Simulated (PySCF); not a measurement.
Species: C5H16OSi3.
Numbering: `[CH3:1][Si:2]([CH3:3])([CH3:4])[O:5][SiH:6]1[CH2:7][SiH2:8][CH2:9]1` (hydrogens: H10, H11, H12 on C1; H13, H14, H15 on C3; H16, H17, H18 on C4; H19 on Si6; H20, H21 on C7; H22, H23 on Si8; H24, H25 on C9)

Level: PBE0/pcSseg-1 in PySCF, non-relativistic, on one gas-phase PBE0-D3(BJ)/def2-SVP geometry that isn't relaxed in the solvent. The solvent is an IEF-PCM continuum (van der Waals radii × 1.2). Specific hydrogen bonds and non-electrostatic terms are outside this model.

Gas phase at PBE0/pcSseg-1: HOMO -7.54 eV, LUMO 0.57 eV, dipole 0.57 D.

Question: What does the continuum do to the energy, the frontier levels and the dipole at PBE0/pcSseg-1 in chloroform and acetone?

Answer: 
```
   solvent      ε  E(solvent) − E(gas) (kcal/mol)  polarisation term (kcal/mol)  distortion of the solute (kcal/mol)  HOMO (eV)  LUMO (eV)  dipole (D)
chloroform  4.711                           -1.71                         -1.81                                 0.10      -7.49       0.62        0.72
   acetone  20.49                           -2.34                         -2.54                                 0.20      -7.49       0.63        0.80
```

The first energy column is the sum of the next two and covers electrostatics alone. From chloroform to acetone the lowering changes by a factor 1.37, Onsager's factor (ε − 1)/(2ε + 1) by 1.30 and ε itself by 4.3.

Question: Which Hirshfeld charges (PBE0/pcSseg-1) respond most in acetone (means over atoms taken as equivalent)?

Answer: 
```json
{"atoms": "O5", "environment": "siloxane oxygen", "gas (e)": "-0.308", "solvent (e)": "-0.315", "change": "-0.007"}
{"atoms": "H19", "environment": "Si–H hydrogen", "gas (e)": "-0.084", "solvent (e)": "-0.088", "change": "-0.004"}
{"atoms": "Si6", "environment": "oxygen-bound silicon", "gas (e)": "+0.414", "solvent (e)": "+0.410", "change": "-0.004"}
{"atoms": "H21/H24", "environment": "methylene hydrogen", "gas (e)": "+0.041", "solvent (e)": "+0.045", "change": "+0.004"}
{"atoms": "H23", "environment": "Si–H hydrogen", "gas (e)": "-0.080", "solvent (e)": "-0.082", "change": "-0.002"}
{"atoms": "Si8", "environment": "SiH2 silicon", "gas (e)": "+0.327", "solvent (e)": "+0.329", "change": "+0.002"}
{"atoms": "C1/C3/C4", "environment": "Si-methyl carbon", "gas (e)": "-0.219", "solvent (e)": "-0.221", "change": "-0.002"}
{"atoms": "H20/H25", "environment": "methylene hydrogen", "gas (e)": "+0.038", "solvent (e)": "+0.039", "change": "+0.001"}
```

Question: How do the nuclear quadrupole coupling constants eQVzz/h respond in acetone?

Answer: 
```json
{"nucleus": "17O at O5", "Q (barn)": "-0.0256", "gas (MHz)": "-6.42", "solvent (MHz)": "-6.36", "η gas": "0.21", "η solvent": "0.21"}
```

Conformer computed: `[CH3:1][Si:2]([CH3:3])([CH3:4])[O:5][SiH:6]1[CH2:7][SiH2:8][CH2:9]1`: C1–Si2–O5–Si6 58°, Si2–O5–Si6–C7 -49°.

Time and hardware: 3 timed runs behind this (PBE0/pcSseg-1 NMR shielding; inputs of 25 atoms) took 1.8 to 2 min of wall time each, on one thread of Arm Neoverse N1. The hosts were shared with other jobs.
